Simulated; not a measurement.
Reactions of C2H5BClF (`CB(F)CCl`).

Gas-phase electronic energies from the program, PBE0-D4/def2-TZVP geometries. CCSD(T)/CBS adds triple-zeta CCSD(T) − MP2 to the extrapolated MP2 energy (def2 sets, frozen cores). This one scheme is used for every species. DFT in def2-TZVPP. def2 core potentials past Kr. For I outer-core shells are correlated without core-valence functions, which leaves a few kJ/mol of doubt a bond. Each species was taken in one conformer, which may not be the lowest. Close contacts that the SMILES don't draw, and that count in the energies: Cl···Al 2.48 Å in `[SiH3][CH2][AlH][CH2]Cl`.

```json
{"reaction": "`CB(F)CCl` + `C#C[SiH3]` → `C#C[SiH2]B(C)F` + `CCl`", "CCSD(T)/CBS(def2) (kJ/mol)": "29"}
{"reaction": "`CB(F)CCl` + `C=C` → `C=CCB(C)F` + HCl", "CCSD(T)/CBS(def2) (kJ/mol)": "-39"}
{"reaction": "`CB(F)CCl` + HI → `CB(F)I` + `CCl`", "CCSD(T)/CBS(def2) (kJ/mol)": "?"}
{"reaction": "`CB(F)CCl` + `CC=S` → `CC(=S)CCl` + `CBF`", "CCSD(T)/CBS(def2) (kJ/mol)": "25"}
{"reaction": "`CB(F)CCl` + `[AlH2][CH2][SiH3]` → `[SiH3][CH2][AlH][CH2]Cl` + `CBF`", "CCSD(T)/CBS(def2) (kJ/mol)": "-10"}
```

**Question.** Fill in the missing values. (Best estimate.)

**Answer.** The program gave: `CB(F)CCl` + HI → `CB(F)I` + `CCl`: -66.0 kJ/mol.

Largest T1 diagnostic: 0.016, for `CC=S`.

Wall-clock times of runs on species here (2 to 14 atoms): PBE0-D4/def2-TZVPP single point (14 runs), 0.2 to 3.9 s each; PBE0-D4/def2-TZVP vibrational analysis (11 runs), 1.5 s to 2.8 min each. They ran on 2 to 4 threads of various AMD EPYC, Arm Neoverse and Intel Xeon processors (where recorded). Some hosts were shared, and the program was a development build.
